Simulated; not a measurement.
`CB(O)[SiH2]O` and `CBO` differ in one atom or group.

PBE0-D4/def2-TZVP geometries, multiplicity 1. Each molecule was computed in one conformer, which needn't be the lowest.

| property | `CB(O)[SiH2]O` |
| --- | --- |
| zero-point energy (PBE0-D4/def2-TZVP) / kJ/mol | 229.3 |
| LUMO energy (ωB97M-V/def2-TZVPP) / eV | 1.49 |
| size of the dipole moment (B3LYP/def2-TZVPP) / D | 1.64 |
| LUMO energy (B3LYP/def2-TZVPP) / eV | -0.69 |
| size of the dipole moment (PBE/def2-TZVPP) / D | 1.50 |
| HOMO–LUMO gap (ωB97M-V/def2-TZVPP) / eV | 11.18 |

Q: What does the change do to each property? (An estimate is asked.)

A: The calculation gave: 
```tsv
property	`CBO`	shift
zero-point energy (PBE0-D4/def2-TZVP) / kJ/mol	168.2	-61.1
LUMO energy (ωB97M-V/def2-TZVPP) / eV	2.10	0.61
size of the dipole moment (B3LYP/def2-TZVPP) / D	1.05	-0.59
LUMO energy (B3LYP/def2-TZVPP) / eV	-0.05	0.64
size of the dipole moment (PBE/def2-TZVPP) / D	0.99	-0.51
HOMO–LUMO gap (ωB97M-V/def2-TZVPP) / eV	13.02	1.84
```

With PBE0 the HOMO falls by 1.05 eV and the LUMO rises by 0.71 eV, so the gap widens by about 1.76 eV. PBE moves the HOMO by -0.84 eV and ωB97M-V by -1.23 eV. The zero-point energy changes by -61.1 kJ/mol with -12 modes. Dipoles are sizes alone; their direction can turn.

Positive LUMOs are unbound, so they and the gaps depend on the basis.

B3LYP here is the variant with VWN-RPA as its local correlation; programs differ in this.

Wall times of runs on species here (8 to 12 atoms): PBE0-D4/def2-TZVPP single point (2 runs), 1.2 to 3 s each; B97M-V/def2-TZVPP single point (2 runs), 3.4 to 10 s each; PBE0-D4/def2-TZVP relaxation (2 runs), 9.5 to 32 s each; PBE0-D4/def2-TZVP vibrational analysis (2 runs), 39 s to 2.8 min each. They ran on 2 to 4 threads of Arm Neoverse V1 (where recorded). Some hosts were shared, and the program was a development build.
